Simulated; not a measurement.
A set of 12 reactions (ligand exchange), with CCSD(T)/CBS values in kJ/mol:

| reaction | ΔE |
| --- | --- |
| `F[Si]1([SiH3])CS1` + `C=C(F)S` → `C=C(F)S[SiH3]` + `F[SiH]1CS1` | -53.1 |
| `C[SiH](O)[GaH2]` + `BN` → `B[NH][GaH2]` + `C[SiH2]O` | -44.7 |
| `S[SiH2][GeH3]` + `[NH2][GeH3]` → `[GeH3][NH][GeH3]` + `[SiH3]S` | 10.7 |
| `[SiH3]C1([SiH3])[SiH2]S1` + `NB(O)O[SiH3]` → `NB(O[SiH3])O[SiH3]` + `[SiH3]C1[SiH2]S1` | -67.8 |
| `ClC[SiH2][GaH2]` + H–F → `F[SiH2][GaH2]` + `CCl` | -112.3 |
| `B[SiH](F)C=C` + HI → `B[SiH](F)I` + `C=C` | -98.2 |
| `C=C([SiH3])OC` + `NCCO` → `OCCN[SiH3]` + `C=COC` | -50.7 |
| `[Cl][Al]([Cl])[Br]` + CH₃SH → `C[S][Al]([Cl])[Cl]` + HBr | 47.2 |
| `COBCl` + `N=C=O` → `O=C=NBCl` + CH₃OH | 39.9 |
| `N[SiH2][Si](N)(F)F` + `[SiH3]S` → `N[SiH2]S[SiH3]` + `N[SiH](F)F` | -91.9 |
| `BB(C)Cl` + H₂Se → `CB(Cl)[SeH]` + BH₃ | -83.2 |
| `N[CH2][GeH3]` + `CCN[SiH2]Cl` → `CC[N]([GeH3])[SiH2]Cl` + CH₃NH₂ | -32.5 |

Gas-phase electronic energies from the program, PBE0-D4/def2-TZVP geometries. CCSD(T)/CBS adds triple-zeta CCSD(T) − MP2 to the extrapolated MP2 energy (def2 sets, frozen cores). This one scheme is used for every species. DFT in def2-TZVPP. B3LYP here is the variant with VWN-RPA as its local correlation; programs differ in this. def2 core potentials past Kr. For Br, Ga, Ge, I, Se outer-core shells are correlated without core-valence functions, which leaves a few kJ/mol of doubt a bond. Scalar relativity is left out up to krypton. Each species was taken in one conformer, which may not be the lowest. Close contacts that the SMILES don't draw, and that count in the energies: Ga···Cl 2.76 Å in `ClC[SiH2][GaH2]`; I···B 2.62 Å in `B[SiH](F)I`.

Give the mean, mean absolute and largest difference (level minus CCSD(T)/CBS, kJ/mol) for: r2SCAN-D4, PBE0-D4, B3LYP-D4, ωB97X-V, ωB97M-V, B2PLYP, PBE, B3LYP, MP2/def2-TZVPP, CCSD(T)/def2-TZVPP, MP2/def2-QZVPP, SCS-MP2/def2-QZVPP, HF/CBS(def2), MP2/CBS(def2). (Estimate.)

The calculation gave: 
```tsv
level	mean	mean absolute	largest
r2SCAN-D4	1.4	4.6	8.5
PBE0-D4	4.6	7.1	16.4
B3LYP-D4	1.2	5.7	-10.9
ωB97X-V	1.7	4.5	11.0
ωB97M-V	0.6	2.6	5.4
B2PLYP	-1.2	4.1	-17.7
PBE	6.5	10.5	19.0
B3LYP	1.2	8.9	-27.1
MP2/def2-TZVPP	-4.4	5.4	-11.9
CCSD(T)/def2-TZVPP	0.1	2.1	8.4
MP2/def2-QZVPP	-4.7	5.6	-11.5
SCS-MP2/def2-QZVPP	-4.7	5.8	-10.6
HF/CBS(def2)	-5.7	16.7	-52.5
MP2/CBS(def2)	-4.5	6.0	-12.3
```

The largest T1 diagnostic in the set is 0.018, for `N=C=O` (customary mark 0.02).

CCSD(T)/CBS is a level of theory with its own doubt, and the functionals carry their triple-zeta basis error, so these figures describe this set and don't rank the functionals.

Wall-clock times of runs on species here (2 to 16 atoms): PBE0-D4/def2-TZVPP single point (47 runs), 0.15 to 17 s each on 2 to 4 threads, plus one NVIDIA H100 GPU for 3 of the runs; wB97X-V/def2-TZVPP single point (47 runs), 0.4 to 26 s each on 2 to 4 threads, plus one NVIDIA H100 GPU for 3 of the runs; MP2/def2-QZVPP single point (33 runs), 3.7 to 54 s each on 2 to 4 threads, plus one NVIDIA H100 GPU for 3 of the runs; PBE0-D4/def2-TZVP vibrational analysis (40 runs), 1.2 s to 4.9 min each on 2 to 4 threads, plus one NVIDIA H100 GPU for one of the runs. They ran on various AMD EPYC, Arm Neoverse and Intel Xeon processors (where recorded). Some hosts and some GPUs were shared, so the times are rough. The program was a development build.
